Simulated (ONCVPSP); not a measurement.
## Pa (Z = 91), ONCV: configuration errors across variants

```json
{
 "Element": "protactinium (Pa)",
 "Generator": "ONCVPSP 4.0.1",
 "Type": "optimised norm-conserving Vanderbilt (ONCV)",
 "Functional": "LDA (Perdew-Wang 92)",
 "Relativity": "scalar-relativistic",
 "Frozen core": "[Xe] 4f14",
 "Valence charge": "23",
 "Reference configuration": "5d10 5f2 6s2 6p6 6d1 7s1.5 7p0.5",
 "Partial waves": "6s+7s: rc 2.30 bohr, ncon 4, nbas 9, qcut 4.7 1/bohr, 3 projectors, debl 2.1 Ha; 6p+7p: rc 2.55 bohr, ncon 4, nbas 9, qcut 6.5 1/bohr, 2 projectors; 5d+6d: rc 1.40 bohr, ncon 4, nbas 9, qcut 10.7 1/bohr, 2 projectors; 5f: rc 2.05 bohr, ncon 4, nbas 8, qcut 9.1 1/bohr, 2 projectors, debl 0.5 Ha",
 "Local potential": "polynomial inside 1.35 bohr (lpopt 5, dvloc0 0 Ha)",
 "Core correction": "Teter function, fcfact 4, rcfact 1.3"
}
```

All-electron excitation energies from the reference (eV): (1) 5d10 5f2 6s2 6p6 6d1 7s2 7p0 -1.562; (2) 5d10 5f2 6s2 6p6 6d1 7s1 7p0 5.238; (3) 5d10 5f2 6s2 6p6 6d1 7s0 7p0 17.349; (4) 5d10 5f1 6s2 6p6 6d2 7s1 7p0 6.726.

1 further variants failed, have other tests or too few solved ones, and are left out.

A true bound ghost makes a file unfit for plane-wave use even where its test errors are small: the radial tests pick states by their node count and pass the ghost by.

Errors AE − PS in meV (a dash: test not solved or not reliable):

```csv
change,(1),(2),(3),(4),bound ghosts,GHOST(+) flags above zero
base,+0.6,-2.9,-8.9,+111,s,p
f: qcut 6.3,+0.6,-2.9,-9.2,+184,s,p
f: qcut 7.1,+0.6,-2.9,-9.1,+155,s,p
f: qcut 8,+0.6,-2.9,-9.0,+131,s,p
f: qcut 9.9,+0.6,-2.9,-8.8,+99,s,p
f: qcut 11.1,+0.6,-2.9,-8.8,+98,s,p
f: qcut 12,+0.6,-2.9,-8.7,+78,s,p
f: qcut 12.9,+0.6,-2.9,-8.6,+60,s,p
```

(1) Give the same row for: f: qcut 5.2.

Answers

(1) +0.6, -2.9, -9.5, +239; bound ghosts: s; GHOST(+) flags above zero: p.

Run times: 9 timed runs behind this took 7 to 7.8 s of wall time each (median 7.5 s), on one thread (processor not recorded).
